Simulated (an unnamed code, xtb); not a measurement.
Pulling on the Se4–H5 bond in GaH3Se (SMILES [GaH2][SeH]) (multiplicity 1 held, fragments rigid). Energies count from the point at 1.471 Å.
Geometry at that point (charge 0, multiplicity 1):
```xyz
5

Ga     0.275     0.011    -1.153
H     -0.804    -0.576    -2.117
H      1.662     0.604    -1.556
Se    -0.304    -0.028     1.114
H      0.957     0.590     1.552
```

```json
[
 {"level": "GFN2-xTB", "energy at R = 4.709 Å (kJ/mol)": "350.5", "cost": "-"},
 {"level": "R-MP2/cc-pVDZ", "energy at R = 4.709 Å (kJ/mol)": "397.0", "cost": "-"},
 {"level": "R-SCS-MP2/cc-pVDZ", "energy at R = 4.709 Å (kJ/mol)": "337.0", "cost": "-"},
 {"level": "U-SCS-MP2/cc-pVDZ", "energy at R = 4.709 Å (kJ/mol)": "325.0", "cost": "-"},
 {"level": "R-CCSD/cc-pVDZ", "energy at R = 4.709 Å (kJ/mol)": "372.9", "cost": "-"},
 {"level": "U-CCSD/cc-pVDZ", "energy at R = 4.709 Å (kJ/mol)": "324.9", "cost": "-"},
 {"level": "R-CCSD(T)/cc-pVDZ", "energy at R = 4.709 Å (kJ/mol)": "293.3", "cost": "-"},
 {"level": "U-CCSD(T)/cc-pVDZ", "energy at R = 4.709 Å (kJ/mol)": "327.6", "cost": "-"},
 {"level": "R-CCSDT/cc-pVDZ", "energy at R = 4.709 Å (kJ/mol)": "329.5", "cost": "-"},
 {"level": "R-CCSDT(Q)/cc-pVDZ", "energy at R = 4.709 Å (kJ/mol)": "325.6", "cost": "-"},
 {"level": "CASSCF(4,3)/cc-pVDZ", "energy at R = 4.709 Å (kJ/mol)": "295.7", "cost": "-"},
 {"level": "SC-NEVPT2 on CASSCF(4,3)/cc-pVDZ", "energy at R = 4.709 Å (kJ/mol)": "317.2", "cost": "×1"},
 {"level": "FIC-NEVPT4(SD) on CASSCF(4,3)/cc-pVDZ", "energy at R = 4.709 Å (kJ/mol)": "325.8", "cost": "×1"},
 {"level": "FIC-MRCISD+Q on CASSCF(4,3)/cc-pVDZ", "energy at R = 4.709 Å (kJ/mol)": "327.1", "cost": "×1"}
]
```

The rows run from 293.3 (R-CCSD(T)/cc-pVDZ) to 397.0 kJ/mol (R-MP2/cc-pVDZ). In cc-pVDZ the value moves R-MP2 397.0, R-CCSD 372.9, R-CCSD(T) 293.3, a shift of -103.7 from R-MP2 to R-CCSD(T). With the bond this far stretched, these three values show the methods failing on a closed-shell reference and are not the bond's true energy: R-MP2 and R-CCSD end too high and R-CCSD(T) too low, against 325.6 kJ/mol from R-CCSDT(Q) and 327.1 from FIC-MRCISD+Q.

Restricted levels (R-, RO-) in cc, def2 and unpolarised 6-31G sets keep to the state of the molecule at rest. Unrestricted levels (U-) break spin symmetry where that is lower. Active spaces are followed from a long bond inwards. Curves can end on different states.

Cores are frozen in the correlated methods. Filled d and f shells under p-block atoms count as core.

Doubts at one or more of the structures used: a restricted determinant that unrestricted orbitals would lower (R-MP2/cc-pVDZ, R-SCS-MP2/cc-pVDZ, R-CCSD/cc-pVDZ, R-CCSD(T)/cc-pVDZ, R-CCSDT/cc-pVDZ, R-CCSDT(Q)/cc-pVDZ); a spin-contaminated determinant (U-SCS-MP2/cc-pVDZ, U-CCSD/cc-pVDZ, U-CCSD(T)/cc-pVDZ); other coupled-cluster roots lie near (R-CCSD/cc-pVDZ, R-CCSD(T)/cc-pVDZ, R-CCSDT/cc-pVDZ, R-CCSDT(Q)/cc-pVDZ); active orbitals that take no part (CASSCF(4,3)/cc-pVDZ, SC-NEVPT2 on CASSCF(4,3)/cc-pVDZ, FIC-NEVPT4(SD) on CASSCF(4,3)/cc-pVDZ, FIC-MRCISD+Q on CASSCF(4,3)/cc-pVDZ).

Run with the unnamed code (Gaussian basis) for Hartree–Fock, density functionals and correlated methods; xtb for the GFN methods. Values without a source in brackets are computed. The GFN methods have no spin term and hold the electronic entropy of 300 K.

Costs are rough ratios of core time to FIC-MRCISD+Q on CASSCF(4,3)/cc-pVDZ (about 6 s over the structures, on one shared machine); a dash marks a level with no comparable run of its own.

The unnamed code is a program for electronic structure.
